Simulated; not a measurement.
Problem. All-electron atom: Es in [Rn] 5f11 7s1 6d1 (not the ground configuration). Calculated with a radial shooting solver on a logarithmic mesh with Libxc functionals: non-relativistic Kohn-Sham, HCTH/407, spin-polarised, spherical densities, point nucleus; open shells are filled with parallel spins first (spin-orbit coupling, left out, can overturn this in heavy ions); relativity is left out, which matters for an element this heavy. Some entries of the table are withheld. Estimate them.

orbital  occ.  eigenvalue (eV)  <r^2> (bohr^2)  <1/r> (bohr^-1)
1s up       1        -116968.9       0.0003114            98.41
1s down     1        -116968.9       0.0003114            98.41
2s up       1        -20600.69        0.004753            23.42
2s down     1        -20600.61        0.004753            23.42
2p up       3        -19986.56        0.003482            23.47
2p down     3        -19986.51        0.003482            23.47
3s up       1        -5314.863         0.02831            9.283
3s down     1        -5314.242         0.02831            9.283
3p up       3        -5008.484         0.02572            9.255
3p down     3        -5007.908         0.02572            9.255
3d up       5        -4435.189         0.01931            9.217
3d down     5        -4434.745         0.01931            9.218
4s up       1        -1386.869          0.1239            4.269
4s down     1        -1386.572          0.1238            4.269
4p up       3        -1241.489          0.1233            4.199
4p down     3        -1241.175          0.1233            4.199
4d up       5        -969.0972          0.1200            4.061
4d down     5        -968.7355          0.1199            4.061
4f up       7        -588.0469          0.1078            3.853
4f down     7        -587.5276          0.1077            3.853
5s up       1        -300.0262          0.5042            2.027
5s down     1        -298.0064          0.5032            2.030
5p up       3        -240.9944          0.5430            1.939
5p down     3        -238.9090          0.5419            1.942
5d up       5        -136.1940          0.6551            1.742
5d down     5        -133.9827          0.6539            1.745
6s up       1         -37.8175           2.642              (1)
6s down     1         -36.2578           2.685              (2)
6p up       3         -21.8784             (3)           0.7327
6p down     3         -20.5840             (4)           0.7217
5f up       7         -13.0748           1.318            1.270
5f down     4         -10.8868           1.361            1.262
7s up       1          -3.0131             (5)           0.2551
6d up       1          -1.6546           15.41           0.3888

Solution. 
(1) 6s up <1/r> (bohr^-1): 0.8381
(2) 6s down <1/r> (bohr^-1): 0.8306
(3) 6p up <r^2> (bohr^2): 3.450
(4) 6p down <r^2> (bohr^2): 3.576
(5) 7s up <r^2> (bohr^2): 26.06

The calculation behind this needed 0.64 s (wall time) on one thread (processor not recorded).
